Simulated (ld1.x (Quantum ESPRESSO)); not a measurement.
## Pseudopotential generation for V (Z = 23): PAW, revPBE, scalar-relativistic.

The input file (ld1.x (Quantum ESPRESSO) 7.5):

```
&input
   title='V', zed=23., rel=1, dft='REVPBE', iswitch=3,
   config='[Ar] 3d3 4s1 4p0 4f-2',
   nld=4, rlderiv=2.05, eminld=-8.0, emaxld=5.0, deld=0.04
 /
 &inputp
   pseudotype=3, lpaw=.true., tm=.true., lloc=-1, rcloc=1.85,
   nlcc=.true.,
   which_augfun='BESSEL', rmatch_augfun=0.95,
   file_pseudopw='V.UPF', file_wfcaegen='ae.wfc', file_wfcncgen='nc.wfc', file_beta='beta', file_chi='chi', file_wfcusgen='us.wfc'
 /
8
3S  1  0   2.00   0.00  1.40  1.90  0.0
4S  2  0   1.00   0.00  1.40  1.90  0.0
3P  2  1   6.00   0.00  1.40  1.70  0.0
4P  3  1   0.00   0.00  1.40  1.70  0.0
3D  3  2   3.00   0.00  1.20  1.65  0.0
3D  3  2   0.00  -0.45  1.20  1.65  0.0
4F  4  3  -2.00  -0.20  1.60  1.80  0.0
4F  4  3  -2.00   0.20  1.60  1.80  0.0
 &test
   configts(1)='3s2 3p6 3d3 4s1 4p0'
 /
```

Command:

```bash
ld1.x < V.in > V.out
```

Resulting log (shortened: banner, matrices, multipoles, cross overlaps and the repeated all-electron block are left out):

```
Program LD1 v.7.5
     --------------------------- All-electron run ----------------------------

     V
     scalar relativistic calculation

     atomic number is 23.00
     dft =REVPBE   lsd =0 sic =0 latt =0  beta=0.20 tr2=1.0E-14
     Exchange-correlation= REVPBE
                           (   1   4   4   4   0   0   0)
     mesh =1181 r(mesh) = 100.93793 a.u. xmin = -7.00 dx = 0.01250
     1 Ry =  13.60569312 eV, c = 137.03599908

     n l     nl                  e(Ry)          e(Ha)          e(eV)
     1 0     1S 1( 2.00)      -394.9018      -197.4509     -5372.9133
     2 0     2S 1( 2.00)       -44.8525       -22.4263      -610.2496
     2 1     2P 1( 6.00)       -37.5294       -18.7647      -510.6137
     3 0     3S 1( 2.00)        -5.7227        -2.8614       -77.8616
     3 1     3P 1( 6.00)        -3.7947        -1.8974       -51.6300
     3 2     3D 1( 3.00)        -0.9225        -0.4613       -12.5518
     4 0     4S 1( 1.00)        -0.7928        -0.3964       -10.7865
     4 1     4P 1( 0.00)        -0.4969        -0.2485        -6.7612

     final scf error:  1.3E-15 reached in  29 iterations

     Etot =   -1897.709652 Ry,    -948.854826 Ha,  -25819.655160 eV

     Ekin =    1915.329368 Ry,     957.664684 Ha,   26059.383608 eV
     Encl =   -4504.489271 Ry,   -2252.244635 Ha,  -61286.698691 eV
     Eh   =     781.617303 Ry,     390.808651 Ha,   10634.445159 eV
     Exc  =     -90.167052 Ry,     -45.083526 Ha,   -1226.785236 eV

     normalization and overlap integrals

     s(1S/1S) =  1.000000  <r> =   0.0664  <r2> =    0.0059  r(max) =   0.0435
     s(2S/2S) =  1.000000  <r> =   0.3081  <r2> =    0.1122  r(max) =   0.2565
     s(2P/2P) =  1.000000  <r> =   0.2740  <r2> =    0.0925  r(max) =   0.2074
     s(3S/3S) =  1.000000  <r> =   0.9488  <r2> =    1.0383  r(max) =   0.8204
     s(3P/3P) =  1.000000  <r> =   1.0165  <r2> =    1.2174  r(max) =   0.8411
     s(3D/3D) =  1.000000  <r> =   1.3814  <r2> =    2.5100  r(max) =   0.8954
     s(4S/4S) =  1.000000  <r> =   3.0563  <r2> =   10.6585  r(max) =   2.6235
     s(4P/4P) =  1.000000  <r> =   3.8326  <r2> =   16.8645  r(max) =   3.2043

     ------------------------ End of All-electron run ------------------------

     --------------------- Generating PAW atomic setup --------------------

      Generating local potential from pseudized AE potential:
      Matching radius rcloc =   1.8500

      Local pseudo, rcloc= 1.849 Estimated cut-off energy=     6.97 Ry

      Computing core charge for nlcc:

       r > 0.48 : true rho core
       r < 0.48 : rho core = a sin(br)/r    a=  28.39  b=   5.54

      Integrated core pseudo-charge :   3.26
      Wfc-us  3S rcutus= 1.896  Estimated cut-off energy=    15.75 Ry
      Wfc-us  4S rcutus= 1.896  Estimated cut-off energy=    32.63 Ry
      Wfc-us  3P rcutus= 1.715  Estimated cut-off energy=    28.77 Ry
      Wfc-us  4P rcutus= 1.715  Estimated cut-off energy=    54.24 Ry
      Wfc-us  3D rcutus= 1.632  Estimated cut-off energy=    43.21 Ry
      Wfc-us  3D rcutus= 1.632  Estimated cut-off energy=    46.28 Ry
      Wfc-us  4F rcutus= 1.803  Estimated cut-off energy=    43.00 Ry
      Wfc-us  4F rcutus= 1.803  Estimated cut-off energy=    43.30 Ry

     Required augmentation: BESSEL   radius:    0.950000
     Suggested rho cutoff for augmentation: 170.17 Ry

     Estimated PAW energy = -213.123079 Ryd

     ------------------- End of pseudopotential generation -------------------

     Computing logarithmic derivative in   2.05603
     Computing logarithmic derivative in   2.05603
     Computing the partial wave expansion
     R is outside the sphere for l=    0 j= 0.00
     R is outside the sphere for l=    0 j= 0.00
     R is outside the sphere for l=    1 j= 0.00
     R is outside the sphere for l=    1 j= 0.00
     R is outside the sphere for l=    2 j= 0.00
     R is outside the sphere for l=    2 j= 0.00
     R is outside the sphere for l=    3 j= 0.00
     R is outside the sphere for l=    3 j= 0.00

     ---------------------- Testing the pseudopotential ----------------------

     V
     scalar relativistic calculation

     atomic number is 23.00   valence charge is 13.00
     dft = SLA  PW   REVX PBC   lsd =0 sic =0 latt =0  beta=0.20 tr2=1.0E-14
     mesh =1181 r(mesh) = 100.93793 xmin = -7.00 dx = 0.01250

     n l     nl             e AE (Ry)        e PS (Ry)    De AE-PS (Ry)
     1 0     3S   1( 2.00)       -5.72273       -5.72278        0.00005
     2 1     3P   1( 6.00)       -3.79473       -3.79478        0.00005
     3 2     3D   1( 3.00)       -0.92254       -0.92258        0.00004
     2 0     4S   1( 1.00)       -0.79279       -0.79279       -0.00000
     3 1     4P   1( 0.00)       -0.49694       -0.49693       -0.00001

     eps = 3.9E-15  iter =  9

     Etot =   -1897.709652 Ry,    -948.854826 Ha,  -25819.655160 eV
     Etotps =  -213.123076 Ry,    -106.561538 Ha,   -2899.687165 eV

     Ekin =     165.436275 Ry,      82.718137 Ha,    2250.875188 eV
     Encl =    -397.959841 Ry,    -198.979920 Ha,   -5414.519467 eV
     Ehrt =     109.567493 Ry,      54.783746 Ha,    1490.741682 eV
     Ecxc =     -90.167003 Ry,     -45.083501 Ha,   -1226.784568 eV
     (Ecc =      -9.218174 Ry,      -4.609087 Ha,    -125.419647 eV)

     ---------------------- End of pseudopotential test ----------------------
```

The ghost test of this file was not conclusive. Its overlap operator is not positive definite in a basis up to 400 Ry (lowest eigenvalue s -2.63), so the file is unfit for use: the generalised eigenproblem breaks down once the basis is large enough, and its test numbers describe a broken file.

Generation and configuration tests took about 2.4 s on one core of a shared server CPU.
